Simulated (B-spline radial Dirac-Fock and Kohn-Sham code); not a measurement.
## Widths and yields of inner-shell holes in Pa²⁺

System: the Pa²⁺ ion in the configuration 1s2 2s2 2p6 3s2 3p6 3d10 4s2 4p6 4d10 4f14 5s2 5p6 5d10 5f2 6s2 6p6 6d1.

These are calculated numbers from an atomic code on a B-spline grid; the model is a relativistic independent-particle model: LDA orbitals of the hole state, radiative multipoles to third order, Auger rates from the Coulomb interaction with a continuum orbital, Dirac-Fock energies.

Partial widths are in eV. Coster-Kronig decay leaves a hole in the same principal shell; its rates are the weakest part of the model, often 1.5 to 2.5 times too large and more for N holes. Holes without an open Auger channel, or with an unreliable SCF state, are not listed.

| hole | radiative | Auger | Coster-Kronig | total | fluorescence yield | lifetime (fs) |
| --- | --- | --- | --- | --- | --- | --- |
| 1s | 86.9 | 2.02 | 0 | 89.0 | 0.977 | 0.00740 |
| 2s | 2.32 | 2.23 | 11.7 | 16.2 | 0.143 | 0.0406 |
| 2p1/2 | 4.01 | 3.10 | 0.846 | 7.96 | 0.504 | 0.0827 |
| 2p3/2 | 3.40 | 4.53 | 0 | 7.93 | 0.429 | 0.0830 |
| 3s | 0.108 | 1.61 | 17.9 | 19.6 | 0.00550 | 0.0336 |
| 3p1/2 | 0.118 | 1.72 | 12.8 | 14.7 | 0.00802 | 0.0449 |
| 3p3/2 | 0.131 | 2.36 | 8.11 | 10.6 | ? | ? |
| 3d3/2 | 0.167 | 3.22 | 0.243 | 3.63 | 0.0459 | 0.181 |
| 3d5/2 | 0.154 | 3.44 | 0 | 3.59 | 0.0430 | 0.183 |
| 4s | 0.00600 | 0.409 | 14.0 | 14.4 | 0.000417 | 0.0457 |
| 4p1/2 | 0.00761 | 0.445 | 12.7 | 13.2 | 0.000579 | 0.0501 |
| 4p3/2 | 0.00537 | 0.500 | 9.08 | 9.58 | 0.000561 | 0.0687 |
| 4d3/2 | 0.00378 | 0.614 | 5.50 | 6.12 | 0.000617 | 0.108 |
| 4d5/2 | 0.00294 | 0.702 | 5.09 | 5.80 | 0.000507 | 0.114 |
| 4f5/2 | 0.000107 | 0.188 | 0 | 0.189 | 0.000567 | 3.49 |
| 4f7/2 | 9.73e-05 | 0.215 | 0 | 0.215 | 0.000452 | 3.06 |

Problem. What are the fluorescence yield and the lifetime of the 3p3/2 hole?

Solution. The yield is the radiative width over the total, 0.0123, and the lifetime is ħ/Γ = 0.0621 fs.
